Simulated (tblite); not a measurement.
Parent: `[CH2:1]=[C:2]1[CH2:3][C@@H:4]([C:5]#[N:6])[SiH2:7]1`, C5H7NSi.

Computed geometry: GFN2-xTB, gas phase. One conformer each, not checked by frequencies here.

| coordinate of the parent | value |
| --- | --- |
| C1=C2 | 1.322 Å |
| C2–C3 | 1.513 Å |
| C3–C4 | 1.550 Å |
| C4–C5 | 1.421 Å |
| C5≡N6 | 1.147 Å |
| C4–Si7 | 1.946 Å |
| C2–Si7 | 1.892 Å |
| C1–C2–C3 | 127.9° |
| C1–C2–Si7 | 137.3° |
| C3–C2–Si7 | 94.7° |
| C2–C3–C4 | 98.9° |
| C3–C4–C5 | 113.9° |
| C3–C4–Si7 | 91.4° |
| C5–C4–Si7 | 115.6° |
| C4–C5–N6 | 177.9° |
| C2–Si7–C4 | 74.7° |

Task: How does the shared frame change in `[CH2:1]=[C:2]1[CH2:3][C@@:4]([C:5]#[N:6])([CH:7]([F:8])[F:9])[SiH2:10]1` with C3–C4–C7–F8 52°, C6H7F2NSi? Atoms pair as C1 = C1, C2 = C2, C3 = C3, C4 = C4, C5 = C5, N6 = N6, Si7 = Si10 (parent first).

Result: 
```csv
parent,relative,value in the relative,change
C1=C2,C1=C2,1.323 Å,+0.001
C2–C3,C2–C3,1.514 Å,+0.001
C3–C4,C3–C4,1.550 Å,0.000
C4–C5,C4–C5,1.424 Å,+0.003
C5≡N6,C5≡N6,1.145 Å,-0.002
C4–Si7,C4–Si10,1.961 Å,+0.015
C2–Si7,C2–Si10,1.893 Å,+0.001
C1–C2–C3,C1–C2–C3,127.7°,-0.2
C1–C2–Si7,C1–C2–Si10,137.1°,-0.2
C3–C2–Si7,C3–C2–Si10,95.2°,+0.5
C2–C3–C4,C2–C3–C4,99.0°,+0.1
C3–C4–C5,C3–C4–C5,113.2°,-0.7
C3–C4–Si7,C3–C4–Si10,91.4°,0.0
C5–C4–Si7,C5–C4–Si10,115.4°,-0.2
C4–C5–N6,C4–C5–N6,177.6°,-0.3
C2–Si7–C4,C2–Si10–C4,74.4°,-0.3
```

Of the parent's bonds, C4–Si7 changes most (+0.015 Å). Bonds of the relative outside the shared frame: C4–C7 1.514, C7–F8 1.360, C7–F9 1.356 Å. Point group C1 → C1.

Task: How does the shared frame change in `[CH2:1]=[C:2]1[CH2:3][C@:4]([C:5]#[N:6])([C:7](=[CH2:8])[CH3:9])[SiH2:10]1` with C3–C4–C7–C8 13°, C1–C2–C3–C4 165°, C2–C3–C4–C5 -100°, C3–C4–Si10–C2 -9°, C1–C2–Si10–C4 -167°, C8H11NSi? Atoms pair as C1 = C1, C2 = C2, C3 = C3, C4 = C4, C5 = C5, N6 = N6, Si7 = Si10 (parent first).

Result: 
```json
{"parent": "C1=C2", "relative": "C1=C2", "value in the relative": "1.322 Å", "change": "0.000"}
{"parent": "C2–C3", "relative": "C2–C3", "value in the relative": "1.511 Å", "change": "-0.002"}
{"parent": "C3–C4", "relative": "C3–C4", "value in the relative": "1.550 Å", "change": "0.000"}
{"parent": "C4–C5", "relative": "C4–C5", "value in the relative": "1.428 Å", "change": "+0.007"}
{"parent": "C5≡N6", "relative": "C5≡N6", "value in the relative": "1.146 Å", "change": "-0.001"}
{"parent": "C4–Si7", "relative": "C4–Si10", "value in the relative": "1.959 Å", "change": "+0.013"}
{"parent": "C2–Si7", "relative": "C2–Si10", "value in the relative": "1.887 Å", "change": "-0.005"}
{"parent": "C1–C2–C3", "relative": "C1–C2–C3", "value in the relative": "128.1°", "change": "+0.2"}
{"parent": "C1–C2–Si7", "relative": "C1–C2–Si10", "value in the relative": "137.1°", "change": "-0.2"}
{"parent": "C3–C2–Si7", "relative": "C3–C2–Si10", "value in the relative": "94.7°", "change": "0.0"}
{"parent": "C2–C3–C4", "relative": "C2–C3–C4", "value in the relative": "98.7°", "change": "-0.2"}
{"parent": "C3–C4–C5", "relative": "C3–C4–C5", "value in the relative": "110.1°", "change": "-3.8"}
{"parent": "C3–C4–Si7", "relative": "C3–C4–Si10", "value in the relative": "90.7°", "change": "-0.7"}
{"parent": "C5–C4–Si7", "relative": "C5–C4–Si10", "value in the relative": "108.9°", "change": "-6.7"}
{"parent": "C4–C5–N6", "relative": "C4–C5–N6", "value in the relative": "179.1°", "change": "+1.2"}
{"parent": "C2–Si7–C4", "relative": "C2–Si10–C4", "value in the relative": "74.3°", "change": "-0.4"}
```

Of the parent's bonds, C4–Si7 changes most (+0.013 Å). Bonds of the relative outside the shared frame: C4–C7 1.501, C7=C8 1.324, C7–C9 1.500 Å. Point group C1 → C1.

Task: How does the shared frame change in `[CH2:1]=[C:2]1[CH2:3][C@:4]([C:5]#[N:6])([O:7][CH2:8][CH3:9])[SiH2:10]1` with C3–C4–O7–C8 -179°, C4–O7–C8–C9 172°, C7H11NOSi? Atoms pair as C1 = C1, C2 = C2, C3 = C3, C4 = C4, C5 = C5, N6 = N6, Si7 = Si10 (parent first).

Result: 
```json
{"parent": "C1=C2", "relative": "C1=C2", "value in the relative": "1.323 Å", "change": "+0.001"}
{"parent": "C2–C3", "relative": "C2–C3", "value in the relative": "1.511 Å", "change": "-0.002"}
{"parent": "C3–C4", "relative": "C3–C4", "value in the relative": "1.547 Å", "change": "-0.003"}
{"parent": "C4–C5", "relative": "C4–C5", "value in the relative": "1.430 Å", "change": "+0.009"}
{"parent": "C5≡N6", "relative": "C5≡N6", "value in the relative": "1.147 Å", "change": "0.000"}
{"parent": "C4–Si7", "relative": "C4–Si10", "value in the relative": "1.968 Å", "change": "+0.022"}
{"parent": "C2–Si7", "relative": "C2–Si10", "value in the relative": "1.889 Å", "change": "-0.003"}
{"parent": "C1–C2–C3", "relative": "C1–C2–C3", "value in the relative": "127.7°", "change": "-0.2"}
{"parent": "C1–C2–Si7", "relative": "C1–C2–Si10", "value in the relative": "137.2°", "change": "-0.1"}
{"parent": "C3–C2–Si7", "relative": "C3–C2–Si10", "value in the relative": "95.1°", "change": "+0.4"}
{"parent": "C2–C3–C4", "relative": "C2–C3–C4", "value in the relative": "99.4°", "change": "+0.5"}
{"parent": "C3–C4–C5", "relative": "C3–C4–C5", "value in the relative": "112.4°", "change": "-1.5"}
{"parent": "C3–C4–Si7", "relative": "C3–C4–Si10", "value in the relative": "90.9°", "change": "-0.5"}
{"parent": "C5–C4–Si7", "relative": "C5–C4–Si10", "value in the relative": "113.3°", "change": "-2.3"}
{"parent": "C4–C5–N6", "relative": "C4–C5–N6", "value in the relative": "176.1°", "change": "-1.8"}
{"parent": "C2–Si7–C4", "relative": "C2–Si10–C4", "value in the relative": "74.4°", "change": "-0.3"}
```

Of the parent's bonds, C4–Si7 changes most (+0.022 Å). Bonds of the relative outside the shared frame: C4–O7 1.419, O7–C8 1.407, C8–C9 1.519 Å. Point group C1 → C1.

Task: How does the shared frame change in `[CH2:1]=[C:2]1[CH2:3][C@:4]([C:5]#[N:6])([O:7][SiH3:8])[SiH2:9]1` with C3–C4–O7–Si8 -179°, C5H9NOSi2? Atoms pair as C1 = C1, C2 = C2, C3 = C3, C4 = C4, C5 = C5, N6 = N6, Si7 = Si9 (parent first).

Result: 
```tsv
parent	relative	value in the relative	change
C1=C2	C1=C2	1.323 Å	+0.001
C2–C3	C2–C3	1.512 Å	-0.001
C3–C4	C3–C4	1.551 Å	+0.001
C4–C5	C4–C5	1.428 Å	+0.007
C5≡N6	C5≡N6	1.147 Å	0.000
C4–Si7	C4–Si9	1.967 Å	+0.021
C2–Si7	C2–Si9	1.890 Å	-0.002
C1–C2–C3	C1–C2–C3	127.8°	-0.1
C1–C2–Si7	C1–C2–Si9	137.2°	-0.1
C3–C2–Si7	C3–C2–Si9	95.0°	+0.3
C2–C3–C4	C2–C3–C4	99.4°	+0.5
C3–C4–C5	C3–C4–C5	111.9°	-2.0
C3–C4–Si7	C3–C4–Si9	90.8°	-0.6
C5–C4–Si7	C5–C4–Si9	111.5°	-4.1
C4–C5–N6	C4–C5–N6	177.0°	-0.9
C2–Si7–C4	C2–Si9–C4	74.5°	-0.2
```

Of the parent's bonds, C4–Si7 changes most (+0.021 Å). Bonds of the relative outside the shared frame: C4–O7 1.403, O7–Si8 1.618 Å. Point group C1 → C1.

Task: How does the shared frame change in `[CH2:1]=[C:2]1[CH2:3][C@:4]([C:5]#[N:6])([CH2:7][OH:8])[SiH2:9]1` with C3–C4–C7–O8 62°, C4–C7–O8–H 60°, C6H9NOSi? Atoms pair as C1 = C1, C2 = C2, C3 = C3, C4 = C4, C5 = C5, N6 = N6, Si7 = Si9 (parent first).

Result: 
```
   parent   relative  value in the relative  change
    C1=C2      C1=C2                1.323 Å  +0.001
    C2–C3      C2–C3                1.512 Å  -0.001
    C3–C4      C3–C4                1.552 Å  +0.002
    C4–C5      C4–C5                1.423 Å  +0.002
    C5≡N6      C5≡N6                1.147 Å   0.000
   C4–Si7     C4–Si9                1.949 Å  +0.003
   C2–Si7     C2–Si9                1.890 Å  -0.002
 C1–C2–C3   C1–C2–C3                 128.0°    +0.1
C1–C2–Si7  C1–C2–Si9                 137.3°     0.0
C3–C2–Si7  C3–C2–Si9                  94.7°     0.0
 C2–C3–C4   C2–C3–C4                  99.0°    +0.1
 C3–C4–C5   C3–C4–C5                 113.0°    -0.9
C3–C4–Si7  C3–C4–Si9                  91.2°    -0.2
C5–C4–Si7  C5–C4–Si9                 114.8°    -0.8
 C4–C5–N6   C4–C5–N6                 179.3°    +1.4
C2–Si7–C4  C2–Si9–C4                  74.7°     0.0
```

No shared bond changes by more than 0.004 Å. Bonds of the relative outside the shared frame: C4–C7 1.533, C7–O8 1.405 Å. Point group C1 → C1.

Run times: 6 timed runs behind this (GFN2-xTB geometry optimisation; inputs of 14 to 21 atoms) took 0.78 to 2.5 s of wall time each (median 1.8 s), on one thread of Arm Neoverse N1. The hosts were shared with other jobs, which can slow a run.
